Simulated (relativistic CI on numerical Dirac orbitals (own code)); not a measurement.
## Line list: Electric-dipole lines, Ds¹²⁺

Calculated at this level of theory: Dirac-Coulomb-Breit CI, separate exchange-only KLI orbitals for each configuration, a model potential for QED, unscaled Slater integrals (own radial code, finite nucleus).

Configurations in the expansion (outside the closed core [Xe] 4f14): 5d10 5f12 6s2 6p6, 5d10 5f14 6s2 6p4, 5d10 5f13 6s2 6p5, 5d10 5f12 6s2 6p5 6d, 5d10 5f14 6p6, 5d10 5f14 6s 6p5, 5d10 5f13 6s 6p6, 5d10 5f13 6s2 6p4 6d, 5d10 5f10 6s2 6p6 6d2, 5d10 5f13 6s2 6p4 7s, 5d10 5f12 6s 6p6 6d, 5d10 5f11 6s2 6p6 6d, 5d10 5f12 6s2 6p5 7s, 5d10 5f11 6s2 6p6 5g, 5d10 5f13 6s 6p5 6d, 5d10 5f13 6s2 6p4 7p, 5d10 5f12 6s2 6p5 6g, 5d10 5f11 6s2 6p6 7s, 5d10 5f13 6s 6p5 7s, 5d9 5f13 6s2 6p6, 5d10 5f13 6s2 6p4 5g, 5d10 5f12 6s 6p6 6f, 5d10 5f13 6s 6p5 7p, 5d10 5f13 6s 6p5 6f, 5d10 5f13 6s2 6p4 6g, 5d10 5f13 6p6 6d, 5d10 5f12 6s2 6p5 8s, 5d9 5f14 6s2 6p5, 5d10 5f12 6s 6p6 7s, 5d10 5f13 6p6 7s, 5d10 5f11 6s2 6p6 8s, 5d8 5f14 6s2 6p6, 5d10 5f13 6p6 7p, 5d9 5f14 6s 6p6, 5d10 5f13 6p6 5g, 5d10 5f11 6s 6p6 7s2. Levels of other configurations are missing.

```
λ vac (Å)                        Lower                             Upper   A (s⁻¹)  log gf  S velocity/length
   140.44   5d10 5f14 6s2 6p4 3P_2 [1]      5d10 5f14 6s 6p5 1P°_1 [135]  1.87e+11    0.22               0.58
   146.10   5d10 5f14 6s2 6p4 1S_0 [2]      5d10 5f14 6s 6p5 1P°_1 [135]  1.44e+11    0.14               0.72
   146.66   5d10 5f13 6s2 6p5 3F_4 [3]  5d10 5f12 6s2 6p5 6d 3F°_4 [356]  3.83e+10    0.05               0.74
   148.07   5d10 5f13 6s2 6p5 1F_3 [4]  5d10 5f12 6s2 6p5 6d 3F°_4 [336]  5.29e+10    0.19               0.66
   148.30   5d10 5f13 6s2 6p5 3G_5 [5]  5d10 5f12 6s2 6p5 6d 3G°_5 [349]  5.86e+10    0.33               0.68
   148.36   5d10 5f13 6s2 6p5 3G_5 [5]  5d10 5f12 6s2 6p5 6d 3H°_6 [348]  4.66e+10    0.30               0.67
   148.46   5d10 5f14 6s2 6p4 3P_2 [1]      5d10 5f14 6s 6p5 3P°_2 [122]  1.87e+11    0.49               0.61
   148.61   5d10 5f13 6s2 6p5 3G_5 [5]  5d10 5f12 6s2 6p5 6d 3G°_5 [341]  7.19e+10    0.42               0.69
   149.41   5d10 5f14 6s2 6p4 3P_2 [1]  5d10 5f13 6s2 6p4 6d 3D°_3 [117]  4.31e+10    0.00               0.75
   150.20   5d10 5f13 6s2 6p5 3F_4 [3]  5d10 5f12 6s2 6p5 6d 3G°_5 [307]  3.85e+10    0.16               0.68
   157.81   5d10 5f14 6s2 6p4 3P_2 [1]   5d10 5f13 6s2 6p4 6d 3D°_3 [89]  5.56e+10    0.16               0.73
   160.61   5d10 5f13 6s2 6p5 3F_4 [3]  5d10 5f13 6s2 6p4 7s 3D°_3 [189]  7.62e+10    0.31               0.84
   162.50   5d10 5f13 6s2 6p5 3F_4 [3]  5d10 5f13 6s2 6p4 7s 3F°_4 [181]  4.01e+10    0.15               0.84
   162.60   5d10 5f13 6s2 6p5 1F_3 [4]  5d10 5f13 6s2 6p4 7s 3F°_4 [181]  5.00e+10    0.25               0.83
   162.65   5d10 5f13 6s2 6p5 3F_4 [3]  5d10 5f13 6s2 6p4 7s 3G°_5 [179]  3.70e+10    0.21               0.84
   163.84   5d10 5f13 6s2 6p5 3G_5 [5]  5d10 5f13 6s2 6p4 7s 3G°_5 [179]  8.65e+10    0.58               0.81
   196.83   5d10 5f13 6s2 6p5 3F_3 [7]  5d10 5f13 6s2 6p4 6d 3G°_4 [139]  3.27e+10    0.23               0.69
   197.54   5d10 5f13 6s2 6p5 1F_3 [4]  5d10 5f13 6s2 6p4 6d 1F°_3 [124]  6.91e+10    0.45               0.56
   198.70   5d10 5f13 6s2 6p5 3F_3 [7]  5d10 5f13 6s2 6p4 6d 3G°_3 [136]  4.01e+10    0.22               0.58
   199.46   5d10 5f13 6s2 6p5 3F_4 [3]  5d10 5f13 6s2 6p4 6d 3G°_5 [121]  6.24e+10    0.61               0.65
   199.55   5d10 5f13 6s2 6p5 3F_2 [8]  5d10 5f13 6s2 6p4 6d 3F°_2 [140]  5.87e+10    0.24               0.56
   201.15   5d10 5f13 6s2 6p5 3F_4 [3]  5d10 5f13 6s2 6p4 6d 3F°_4 [118]  6.54e+10    0.55               0.56
   201.15   5d10 5f13 6s2 6p5 3F_4 [3]  5d10 5f13 6s2 6p4 6d 3D°_3 [117]  3.09e+10    0.12               0.46
   201.25   5d10 5f13 6s2 6p5 3G_5 [5]  5d10 5f13 6s2 6p4 6d 3G°_5 [121]  8.54e+10    0.76               0.52
   201.31   5d10 5f13 6s2 6p5 1F_3 [4]  5d10 5f13 6s2 6p4 6d 3F°_4 [118]  8.78e+10    0.68               0.59
   201.74   5d10 5f13 6s2 6p5 3F_3 [7]  5d10 5f13 6s2 6p4 6d 3G°_4 [133]  3.04e+10    0.22               0.55
   201.88   5d10 5f13 6s2 6p5 3F_2 [8]  5d10 5f13 6s2 6p4 6d 3G°_3 [136]  1.21e+11    0.71               0.57
   202.63   5d10 5f13 6s2 6p5 3G_5 [5]  5d10 5f13 6s2 6p4 6d 3H°_6 [119]  1.66e+11    1.12               0.62
   202.70   5d10 5f13 6s2 6p5 3F_3 [7]  5d10 5f13 6s2 6p4 6d 3F°_3 [132]  3.90e+10    0.23               0.50
   203.17   5d10 5f13 6s2 6p5 3F_4 [3]  5d10 5f13 6s2 6p4 6d 3G°_5 [114]  4.40e+10    0.48               0.54
   203.31   5d10 5f13 6s2 6p5 3G_4 [9]  5d10 5f13 6s2 6p4 6d 3G°_4 [139]  1.04e+11    0.76               0.50
   203.32   5d10 5f13 6s2 6p5 3G_4 [9]  5d10 5f13 6s2 6p4 6d 3H°_5 [138]  1.69e+11    1.06               0.62
   203.58  5d10 5f13 6s2 6p5 3D_1 [10]  5d10 5f13 6s2 6p4 6d 3D°_1 [141]  1.40e+11    0.42               0.53
   203.61  5d10 5f13 6s2 6p5 3D_1 [10]  5d10 5f13 6s2 6p4 6d 3F°_2 [140]  8.64e+10    0.43               0.54
   204.27   5d10 5f13 6s2 6p5 3F_4 [3]  5d10 5f13 6s2 6p4 6d 3G°_5 [110]  1.70e+10    0.07               0.54
   204.43   5d10 5f13 6s2 6p5 3F_3 [7]  5d10 5f13 6s2 6p4 6d 3G°_4 [129]  9.23e+10    0.72               0.57
   204.89   5d10 5f13 6s2 6p5 1D_2 [6]  5d10 5f13 6s2 6p4 6d 1D°_2 [125]  1.21e+11    0.58               0.53
   205.28   5d10 5f13 6s2 6p5 1D_2 [6]  5d10 5f13 6s2 6p4 6d 1F°_3 [124]  7.50e+10    0.52               0.54
   205.45   5d10 5f13 6s2 6p5 3F_4 [3]  5d10 5f13 6s2 6p4 6d 3F°_4 [108]  2.68e+10    0.18               0.49
   206.05   5d10 5f13 6s2 6p5 1F_3 [4]  5d10 5f13 6s2 6p4 6d 1D°_2 [106]  5.89e+10    0.27               0.48
   206.51   5d10 5f13 6s2 6p5 1D_2 [6]  5d10 5f13 6s2 6p4 6d 3D°_1 [123]  9.93e+10    0.28               0.58
   206.94   5d10 5f13 6s2 6p5 3F_2 [8]  5d10 5f13 6s2 6p4 6d 3D°_1 [131]  8.91e+10    0.23               0.46
   207.35   5d10 5f13 6s2 6p5 3G_5 [5]  5d10 5f13 6s2 6p4 6d 3F°_4 [108]  2.72e+10    0.20               0.45
   207.97   5d10 5f13 6s2 6p5 3F_4 [3]  5d10 5f13 6s2 6p4 6d 3G°_5 [101]  1.89e+10    0.13               0.56
   209.57   5d10 5f13 6s2 6p5 3G_4 [9]  5d10 5f13 6s2 6p4 6d 3F°_3 [132]  3.93e+10    0.26               0.47
```

Terms are leading LS components. Brackets give the number of a level in order of energy, since labels repeat. The list gives strong lines, with weight on those to low levels, among the lowest 400 of 9987 levels, so that lines to higher ones, which can be the strongest, are missing. Levels whose partners in the same complex of configurations lie outside the list can be far off, and so can their lines. Rates are taken at the computed energies, electric ones in the length gauge. A velocity-to-length ratio far from 1 marks an uncertain rate.

At this charge transitions that keep the count of f electrons are usually good to a few per cent. Terms inside the open d or f shell come out 10 to 20 % too wide with unscaled integrals. Levels and lines within the n = 5 or 6 shells can be off by up to 10 % or somewhat more, and those that change n by about 2 %, since core polarisation is missing. Levels that differ in their count of f electrons can be misplaced by several ten thousand cm⁻¹, since the correlation energy of f electrons is missing or only estimated; rates across such gaps can be off by orders of magnitude. The computed lowest level isn't the tabulated ground level, which NIST ASD gives as 5f12 3H6; for such ions that label comes from theory and may be the wrong one.

LS names give the leading component of a level, which can be under half, so a name can repeat, a term be missing and a line seem to break the LS rules.

The calculation behind this took 27 s on one thread (processor not recorded).
